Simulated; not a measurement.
Match the barriers

Saddle point of CH₅BO₂, closed shell (CH₅BO₂ ([CH3][O][BH][OH]) → CH₃BO ([BH]1[CH2][O]1) + H₂O (still joined by a long B–O bond); bonds formed: B1–C4, O2–H5; bonds broken: C4–H5; bonds weakened to dative contacts: B1–O2), PBE0-D4/def2-TZVP structure:

```
atom    x (Å)    y (Å)    z (Å)
  B1  -0.6850  -0.0552   0.2682
  O2  -0.2930   1.4717   0.0435
  O3   0.0158  -0.6985   1.2628
  C4   0.7534  -0.7771   0.0135
  H5   0.3702   0.6472  -0.4905
  H6  -1.7598  -0.3317  -0.1745
  H7  -0.9037   1.8663  -0.5879
  H8   0.7430  -1.7561  -0.4607
  H9   1.7591  -0.3668   0.1254
```

Computed with an electronic-structure code (basis: def2-TZVPP, with def2-QZVPP for the basis limit); correlated methods freeze the cores. Extrapolation: Hartree–Fock as exp(−7.88 √X), correlation as X^−2.97. Four methods, as single points on the PBE0-D4 structures, gave these electronic barriers from the start structure: 315.9, 337.5, 360.5, 446.5 kJ/mol.

**Question.** The methods were, in alphabetical order, CCSD(T), HF, PBE-D4, r2SCAN-D4. Which gave which? (A judgement: the text doesn't fix the answer.)

**Answer.** Computed: PBE-D4 315.9; r2SCAN-D4 337.5; CCSD(T) 360.5; HF 446.5 kJ/mol. For comparison, CCSD(T) at an estimated basis limit (MP2 extrapolated from triple and quadruple zeta, plus CCSD(T) − MP2 in triple zeta) gives 361.9 kJ/mol.

The T1 diagnostic stays at or below 0.014.

Labels in which every atom is bracketed show which atoms are joined, not bond orders.

For scale, one of the runs: CCSD(T)/def2-TZVPP, 194 basis functions, launched by `dft run in.yaml --threads 2 --pin off --events-out ev --progress --plain --max-ram 4352MiB`. Time: 45 s of wall clock on 2 CPU threads of an Intel Xeon Platinum 8259CL; the host was shared. Peak host memory: 2.4 GiB.
